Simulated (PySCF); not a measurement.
Precursor series Mo OH-CH3. Gas-phase values, no solvent. One relaxed conformer stands for each flexible species; it need not be the lowest.

The HOMO–LUMO gap from two functionals at the same geometries (BP86-D3(BJ)/def2-SVP), both in PySCF: PBE-D3(BJ)/def2-TZVP and B3LYP-D3(BJ)/def2-TZVP. B3LYP has the VWN-RPA correlation part, as in Gaussian. 

| species | PBE-D3(BJ)/def2-TZVP (eV) |
|---|---|
| 0 of 6 OH replaced by CH3 ([Mo(OH)6]) | 2.92 |
| 1 of 6 OH replaced by CH3 | 2.89 |
| 2 of 6 OH replaced by CH3 ([Mo(OH)4(CH3)2]) | 2.24 |
| 3 of 6 OH replaced by CH3 | 2.50 |
| 4 of 6 OH replaced by CH3 | 3.01 |
| 5 of 6 OH replaced by CH3 ([Mo(OH)(CH3)5]) | 2.94 |
| 6 of 6 OH replaced by CH3 | 2.81 |

Q: What does B3LYP-D3(BJ)/def2-TZVP give for each?

A: 
- 0 of 6 OH replaced by CH3 ([Mo(OH)6]): 4.66
- 1 of 6 OH replaced by CH3: 4.54
- 2 of 6 OH replaced by CH3 ([Mo(OH)4(CH3)2]): 3.95
- 3 of 6 OH replaced by CH3: 4.23
- 4 of 6 OH replaced by CH3: 4.70
- 5 of 6 OH replaced by CH3 ([Mo(OH)(CH3)5]): 4.61
- 6 of 6 OH replaced by CH3: 4.43
Over these rows, drawn at random from the members with no instability flagged (it was tested for open shells, ions and some series alone), PBE minus B3LYP-D3(BJ): mean -1.69 eV, from -1.74 eV to -1.62 eV.
